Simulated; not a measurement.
Reaction (formal exchange of groups at the Si–C bond): `CSC[SiH2]O` + `NB(F)Br` → `O[SiH2]B(F)Br` + `CSCN`

Gas-phase electronic energies from the program, PBE0-D4/def2-TZVP geometries. CCSD(T)/CBS adds triple-zeta CCSD(T) − MP2 to the extrapolated MP2 energy (def2 sets, frozen cores). For Br outer-core shells are correlated without core-valence functions, which leaves a few kJ/mol of doubt a bond. Scalar relativity is left out up to krypton. Each species was taken in one conformer, which may not be the lowest.

| species | CCSD(T)/CBS(def2) energy (Eh) |
| --- | --- |
| `CSC[SiH2]O` | -842.99863 |
| `NB(F)Br` | -2753.96125 |
| `O[SiH2]B(F)Br` | -3064.09027 |
| `CSCN` | -532.78841 |

(1) Work out ΔE.

(2) What do rigid-rotor, harmonic-oscillator terms from PBE0-D4/def2-TZVP frequencies (298.15 K, 1 bar) make of the CCSD(T)/CBS value? (Estimate.)

Largest T1 diagnostic among the species: 0.012.

## Answers

(1) ΔE = (-3064.09027) + (-532.78841) − (-842.99863) − (-2753.96125) = 0.08120 Eh = +51.0 kcal/mol.

(2) The calculation gave: ΔZPE = -0.1 kcal/mol, ΔH = +51.3 kcal/mol, ΔS = 13 J/(mol·K), ΔG = +50.4 kcal/mol. Modes under 50 cm⁻¹ make the entropy rough.

From PBE to PBE0 (25 % exact exchange), in def2-TZVPP and without D4, ΔE moves by +2.5 kcal/mol. Leaving LDA and LC-ωPBE aside and taking each functional with its dispersion term where it has one, the values, not all of them listed here, spread over 5.5 kcal/mol, from revPBE-D4 to BHLYP-D4. LDA lies +3.3 kcal/mol from PBE without D4.

Wall-clock times of runs on species here (6 to 13 atoms): revPBE-D4/def2-TZVPP single point (4 runs), 1.8 to 2.9 s each; LC-wPBE/def2-TZVPP single point (3 runs), 2.6 to 3.6 s each; PBE0-D4/def2-TZVP relaxation (4 runs), 19 to 76 s each; CCSD(T)/def2-TZVPP single point (4 runs), 70 s to 7.8 min each. They ran on 2 to 4 threads of Arm Neoverse V1 (where recorded). Some hosts were shared, so the times are rough. The program was a development build.
